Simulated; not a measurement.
The numbers below are computed, except where a source is named.
Neutral hafnium, 72 electrons, occupied as [Xe] 4f14 5d2 6s2.

Code: a radial shooting solver on a logarithmic mesh with Libxc functionals. Model: Dirac Kohn-Sham, OLYP, spin-unpolarised, spherical densities, finite nucleus; open shells fill j = l - 1/2 first; Fermi nuclear charge, rms radius 5.347 fm.

Energy parts (hartree):
| part | energy |
|---|---|
| total | -15101.0902 |
| kinetic | 16884.7604 |
| electron-nucleus | -37602.1986 |
| Hartree | 5931.6941 |
| exchange-correlation | -315.3461 |

Orbitals (lengths in bohr, moments of r in powers of bohr; r(max) is where P^2 peaks; r(90%) holds 90 % of the orbital's charge):
orbital  occ.  eigenvalue (hartree)  r(90%)   r(max)       <r^4>      <r>  small-component weight
1s1/2       2             -2395.040  0.0345  0.01190   6.630e-07  0.01899                7.33e-02
2s1/2       2             -409.5765   0.125  0.06826   0.0001002  0.07978                1.65e-02
2p1/2       2             -391.2785   0.110  0.05092  0.00006067  0.06612                1.66e-02
2p3/2       4             -347.4910   0.120  0.05754  0.00008638  0.07384                1.51e-02
3s1/2       2             -93.34191   0.306   0.1924    0.003731   0.2082                5.41e-03
3p1/2       2             -85.21328   0.298   0.1803    0.003309   0.1980                5.36e-03
3p3/2       4             -75.82447   0.318   0.1940    0.004301   0.2124                4.92e-03
3d3/2       4             -62.05218   0.290   0.1523    0.002948   0.1862                4.80e-03
3d5/2       6             -60.00130   0.296   0.1561    0.003194   0.1907                4.68e-03
4s1/2       2             -18.79741   0.673   0.4377     0.08924   0.4680                1.77e-03
4p1/2       2             -15.46359   0.691   0.4381     0.09846   0.4744                1.68e-03
4p3/2       4             -13.31208   0.738   0.4672      0.1286   0.5073                1.51e-03
4d3/2       4              -7.82813   0.794   0.4656      0.1707   0.5280                1.32e-03
4d5/2       6              -7.43346   0.811   0.4749      0.1860   0.5396                1.27e-03
5s1/2       2              -2.45365    1.64    1.016       3.126    1.135                3.72e-04
5p1/2       2              -1.50841    1.85    1.099       5.149    1.264                2.99e-04
5p3/2       4              -1.22098    2.02    1.186       7.278    1.373                2.55e-04
4f5/2       6              -0.65951    1.13   0.4511      0.9034   0.6681                8.48e-04
4f7/2       8              -0.59492    1.16   0.4564       1.001   0.6808                8.27e-04
6s1/2       2              -0.17333    5.23    2.927       329.3    3.498                3.81e-05
5d3/2       2              -0.09645    4.08    1.639       144.0    2.448                8.86e-05
5d5/2       0              -0.07973    4.38    1.699       195.6    2.603                7.97e-05
6p1/2       0              -0.05345    8.25    3.827        1928    5.207                1.64e-05
6p3/2       0              -0.04192    9.22    4.271        3013    5.864                1.26e-05

The highest occupied level is 5d3/2 at -2.625 eV. For comparison, the ionisation energy in NIST's Atomic Spectra Database is 6.825 eV (measured). In exact Kohn-Sham theory the highest level is minus the ionisation energy, but local and semilocal functionals leave it too shallow, through self-interaction and a potential that decays too fast; potentials with the right tail come closer.

Beside tabulated values, note that spin-unpolarised runs miss the spin-polarisation part of the exchange energy of open shells.

Cost: the run behind this took 0.25 s (wall time) on one thread (processor not recorded).
